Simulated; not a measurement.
Task: Am XXVI, 70 electrons, occupied as [Xe] 4f14 6s2 (not the ground configuration). Method: Dirac Kohn-Sham, OLYP, spin-unpolarised, spherical densities, finite nucleus; Fermi nuclear charge, rms radius 5.9048 fm; computed with a radial shooting solver on a logarithmic mesh with Libxc functionals. Some entries of the table are withheld. Estimate them.

orbital  occ.  eigenvalue (eV)  <1/r> (bohr^-1)
1s1/2       2        -125731.1            129.8
2s1/2       2        -24322.41              (1)
2p1/2       2              (2)              (3)
2p3/2       4              (4)              (5)
3s1/2       2        -6688.271            12.00
3p1/2       2              (6)            11.93
3p3/2       4              (7)            9.429
3d3/2       4        -4695.257            9.336
3d5/2       6        -4486.212            8.849
4s1/2       2        -2200.937              (8)
4p1/2       2        -2033.167            5.075
4p3/2       4        -1752.165            4.220
4d3/2       4        -1484.344            4.052
4d5/2       6        -1432.631            3.882
4f5/2       6        -1080.192            3.645
4f7/2       8        -1066.049            3.581
5s1/2       2        -941.8687            2.461
5p1/2       2              (9)            2.374
5p3/2       4             (10)            2.079
5d3/2       0        -678.4009            1.937
5d5/2       0        -663.6478            1.882
6s1/2       2        -519.0172            1.398
6p1/2       0        -486.5227            1.348
6p3/2       0        -452.8105            1.218

Result: 
(1) 2s1/2 <1/r> (bohr^-1): 33.07
(2) 2p1/2 eigenvalue (eV): -23533.11
(3) 2p1/2 <1/r> (bohr^-1): 33.07
(4) 2p3/2 eigenvalue (eV): -19039.61
(5) 2p3/2 <1/r> (bohr^-1): 23.66
(6) 3p1/2 eigenvalue (eV): -6322.932
(7) 3p3/2 eigenvalue (eV): -5276.398
(8) 4s1/2 <1/r> (bohr^-1): 5.178
(9) 5p1/2 eigenvalue (eV): -871.0473
(10) 5p3/2 eigenvalue (eV): -788.4607

The calculation behind this took 0.2 s (wall time) on one thread (processor not recorded).
